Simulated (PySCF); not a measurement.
## Ionisation energy of Ac⁷⁵⁺ by level of theory

Ac⁷⁵⁺ [Ne] 3s2 3p2 [3p1/2^2, M_J = 0] → Ac⁷⁶⁺ [Ne] 3s2 3p1 [3p1/2^1, M_J = 1/2], as a difference of total energies. All numbers are calculated (PySCF 2.14, the two-component X2C-1e Hamiltonian, in an even-tempered Gaussian basis (17 s from 29 bohr⁻², ratio 2.4; 15 p from 38 bohr⁻², ratio 2.4; 4 d from 130 bohr⁻², ratio 2.6; 4 f from 190 bohr⁻², ratio 2.6)). Correlated levels: 1s2 frozen; the 50 highest virtual spinors dropped. "Screened" scales the spin-orbit matrix elements by Boettger's factors to mimic the two-electron term; Breit and QED terms are absent.

```csv
method,ionisation energy (eV)
GHF (spin-free),9867.6
GMP2 (spin-free),9868.5
GHF (screened spin-orbit),10497.3
GMP2 (screened spin-orbit),10499.1
```

Breit and QED terms and the two-electron picture change are absent.

The spin-free rows relax to the high-spin LS determinant and lack the spin-orbit shift.

The labels give the starting determinants; with spin-orbit coupling the two ends relaxed to ⟨J²⟩ = 0.00, ⟨L²⟩ = 1.37, ⟨S²⟩ = 1.37 and ⟨J²⟩ = 0.75, ⟨L²⟩ = 2.06, ⟨S²⟩ = 0.81.

For comparison: 10480 ± 100 eV (theoretical estimate listed by NIST; NIST Atomic Spectra Database, ionization energies).
